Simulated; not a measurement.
Reactions of CH₈F₂N₂Si₂, SMILES `N[SiH](F)C[SiH](N)F`.

Gas-phase electronic energies from the program, PBE0-D4/def2-TZVP geometries. CCSD(T)/CBS adds triple-zeta CCSD(T) − MP2 to the extrapolated MP2 energy (def2 sets, frozen cores). This one scheme is used for every species, atoms too. Functionals use def2-TZVPP. No spin–orbit coupling; open shells (•) take unrestricted orbitals. Spin–orbit coupling would lower the free atoms: a little for C, F, Si. One conformer a species, not always the lowest. Close contacts that the SMILES don't draw, and that count in the energies: Al···F 2.03 Å in `N[SiH](F)[CH2][AlH2]`.

```
                                                                 reaction  CCSD(T)/CBS(def2) (kcal/mol)
              `N[Si@H](F)C[Si@@H](N)F` + NH₃ → `NC[SiH](N)F` + `N[SiH2]F`                             ?
   `N[Si@H](F)C[Si@@H](N)F` → `[CH2]` (triplet) + `N[Si@H](F)[Si@@H](N)F`                         126.2
                      `N[Si@H](F)C[Si@@H](N)F` → `N[SiH](F)CF` + `N[SiH]`                         108.9
              `N[Si@H](F)C[Si@@H](N)F` + H–F → `N[SiH](F)CF` + `N[SiH2]F`                             ?
               `N[Si@H](F)C[Si@@H](N)F` → C• + 2 F• + 8 H• + 2 N• + 2 Si•                        1366.1
`N[Si@H](F)C[Si@@H](N)F` + `[AlH3]` → `N[SiH](F)[CH2][AlH2]` + `N[SiH2]F`                             ?
                      `N[Si@H](F)C[Si@@H](N)F` → `NC[SiH](N)F` + `F[SiH]`                          93.7
              `N[Si@H](F)C[Si@@H](N)F` + H₂O → `N[SiH](F)CO` + `N[SiH2]F`                          33.9
                `N[Si@H](F)C[Si@@H](N)F` + H₂ → `N[SiH2]C[SiH](N)F` + H–F                          33.5
```

Q: Fill in the missing values. (Estimate.)

A: The calculation gave: `N[Si@H](F)C[Si@@H](N)F` + NH₃ → `NC[SiH](N)F` + `N[SiH2]F`: +28.0 kcal/mol; `N[Si@H](F)C[Si@@H](N)F` + H–F → `N[SiH](F)CF` + `N[SiH2]F`: +34.8 kcal/mol; `N[Si@H](F)C[Si@@H](N)F` + `[AlH3]` → `N[SiH](F)[CH2][AlH2]` + `N[SiH2]F`: -4.4 kcal/mol.

Largest T1 diagnostic: 0.015, for `N[SiH]`.

Wall-clock times of runs on species here (2 to 15 atoms): PBE0-D4/def2-TZVPP single point (16 runs), 0.05 to 37 s each on 2 to 4 threads, plus one NVIDIA H100 GPU for 3 of the runs; PBE0-D4/def2-TZVP relaxation (16 runs), 0.15 s to 2.7 min each on 2 to 4 threads, plus one NVIDIA H100 GPU for 3 of the runs. They ran on various AMD EPYC and Intel Xeon processors (where recorded). Some hosts and some GPUs were shared with other jobs. The program was a development build.
